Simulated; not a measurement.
The lawrencium ion Lr88+, 15 electrons, occupied as [Ne] 3s2 3p3 (the NIST ground configuration). Calculated with a radial shooting solver on a logarithmic mesh with Libxc functionals: Dirac Kohn-Sham, relativistic LDA (MacDonald-Vosko exchange, VWN5 correlation), spin-unpolarised, spherical densities, finite nucleus; open shells fill j = l - 1/2 first; Fermi nuclear charge, rms radius 5.95 fm (estimated from 0.836 A^(1/3) + 0.57 fm).

Normalised radial functions P(r) = r R(r) (large component), r in bohr:

r,3d3/2
0.000489,0.0002
0.0006069,0.0002
0.0007472,0.0003
0.0009274,0.0005
0.001151,0.0008
0.001429,0.0013
0.001759,0.0020
0.002183,0.0032
0.002709,0.0052
0.003362,0.0084
0.00414,0.0134
0.005138,0.0218
0.006377,0.0357
0.007851,0.0575
0.009744,0.0941
0.01209,0.1530
0.01501,0.2462
0.01848,0.3839
0.02293,0.5960
0.02846,0.8993
0.03533,1.3072
0.04349,1.7916
0.05398,2.3434
0.067,2.8431
0.08315,3.1400
0.1024,3.0941
0.1271,2.6428
0.1577,1.8852
0.1942,1.1023
0.241,0.4810
0.2991,0.1488
0.3712,0.0301

3d3/2 (empty): eigenvalue -12834.5 eV, 0 radial nodes, <r> = 0.106 bohr, 90 % of the charge inside 0.162 bohr.

Timing: the calculation behind this took 0.05 s of wall time on one thread (processor not recorded).
